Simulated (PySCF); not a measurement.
[VO(CN)5]3-: V(IV) (d1), charge -3. The structure is a PBE0-D3(BJ)/def2-SVP, IEF-PCM water geometry optimised for multiplicity 2; coordination octahedral, point group C4v, metal–donor distances 1.59–2.32 Å.

The d shell alone is too small an active space for [VO(CN)5]3- (an active orbital has only 0.63 squared overlap with the free ion's shell): its levels, fitted parameters, g values and moments show what this model gives and aren't sound predictions.

```
12

V     0.0000    0.0000    0.0000
O     0.0000    0.0000    1.5866
C     0.0000    0.0000   -2.3229
N     0.0000    0.0000   -3.4935
C     2.1028    0.0000   -0.3125
N     3.2638    0.0000   -0.4452
C    -2.1028    0.0000   -0.3125
N    -3.2638    0.0000   -0.4452
C     0.0000    2.1028   -0.3125
N     0.0000    3.2638   -0.4452
C     0.0000   -2.1028   -0.3125
N     0.0000   -3.2638   -0.4452
```

Method (PySCF 2.14, density fitting): CASSCF(1,5) with orbitals averaged over all microstates of the shell, strongly contracted NEVPT2 on the averaged canonical orbitals; basis x2c-TZVPall on the metal, x2c-SVPall elsewhere; spin-free X2C; IEF-PCM water; spin-orbit coupling by state interaction with the mean-field operator over all roots.

**Question.** Which term lies lowest, and with what spin?

**Answer.** 2B2 (from 2T2g) (S = 1/2, orbital degeneracy 1), orbital occupations from the lowest 1.0 0.0 0.0 0.0 0.0, by NEVPT2.

**Question.** Where do the spin-allowed transitions within the shell lie?

**Answer.** By NEVPT2: 2E (from 2T2g) at 20242 cm⁻¹ (494 nm); 2B1 (from 2Eg) at 27659 cm⁻¹ (362 nm); 2A1 (from 2Eg) at 44317 cm⁻¹ (226 nm). The strongest, at 20242 cm⁻¹, has f = 2.7e-06.

**Question.** Give the fitted ligand-field and repulsion parameters.

**Answer.** At NEVPT2 level: orbital energies 0, 20242, 20242, 27659, 44317 cm⁻¹; 10Dq = 22493 cm⁻¹ (difference of the means of the two sets); ζ = 183 cm⁻¹ (free ion 245).

**Question.** What magnetic behaviour follows?

**Answer.** The ground doublet has g = 1.960, 1.987, 1.987. μeff is 1.73 μB at 300 K and 1.71 μB at 10 K; the spin-only value is 1.73 μB.

Charge-transfer states lie outside this active space and may come lower than some of these levels. NEVPT2 lifts 2E (from 2T2g) from 14567 to 20242 cm⁻¹; on the d shell alone it tends to overshoot states that fill the eg-type orbitals. NEVPT2 on the d shell alone tends to put d–d bands too high for such charged or covalently bound ions.

The job took 82 s on one thread of Intel Xeon Processor @ 2.50GHz (shared host), with 202 basis functions and a peak of 0.91 GiB, launched as `OMP_NUM_THREADS=1 python lf_run.py task.json out`.
